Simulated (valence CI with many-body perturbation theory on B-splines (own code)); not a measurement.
Values are calculated unless marked as measured or tabulated.
# Basis-set convergence for Rf⁹⁰⁺

Level of theory: valence CI with perturbative core correlation (CI+MBPT): four valence electrons over a frozen Dirac-Fock core [Ne], radial functions for each j: 9 s, 9 p, 8 d, 6 f, 3 g, 1 h, with the one-electron correlation potential Σ1 (screened to all orders), the two-electron term Σ2, the three-electron term Σ3, Breit, model QED; selected single and double excitations, second order for the rest, scaled by the run's own slope (own B-spline code, finite nucleus).

The last digits are not significant, and no measured levels were compared; by estimate large intervals hold to a few tenths of a per cent, small ones and those within an open d or f shell to about a per cent.

The reference run has the lowest level (3s^2 3p1/2^2) J=0 and an ionisation energy of 15754.0 eV. Its largest variational space holds 20000 state functions.

Levels are named by their leading jj configuration (3d3/2^4 stands for four electrons in 3d with j = 3/2), which in mixed levels can hold well under half, so a name can repeat and another be missing.

Changed runs:
A. basis 6 s, 6 p, 5 d, 3 f, 1 g
B. basis 5 s, 5 p, 4 d, 2 f

Excitation energies of the reference run in × 10³ cm⁻¹, and shifts in cm⁻¹:

```
                 Level  Reference       A      B
(3s^2 3p1/2 3p3/2) J=1      15862     -41   -351
(3s^2 3p1/2 3p3/2) J=2      15962    +107   +106
(3s 3p1/2^2 3p3/2) J=2      18300     -80   -463
(3s 3p1/2^2 3p3/2) J=1      18559     +11   -139
(3s^2 3p1/2 3d3/2) J=2      18599    +197   +257
(3s^2 3p1/2 3d3/2) J=1      19280    +421  +1290
(3s 3p1/2^2 3d3/2) J=1      21102     +52   -110
(3s 3p1/2^2 3d3/2) J=2      21202    +180   +351
(3s^2 3p1/2 3d5/2) J=2      21990    +254   +500
(3s^2 3p1/2 3d5/2) J=3      22025    +412   +997
(3s 3p1/2^2 3d5/2) J=3      24437    +197   +244
(3s 3p1/2^2 3d5/2) J=2      24625    +375   +983
Ionisation energy (eV)    15754.0  -0.022  -0.13
```

Run times: 3 timed runs behind this took 10 to 32 s of wall time each, on one thread of Arm Neoverse V1. The hosts were shared, so the times are rough.
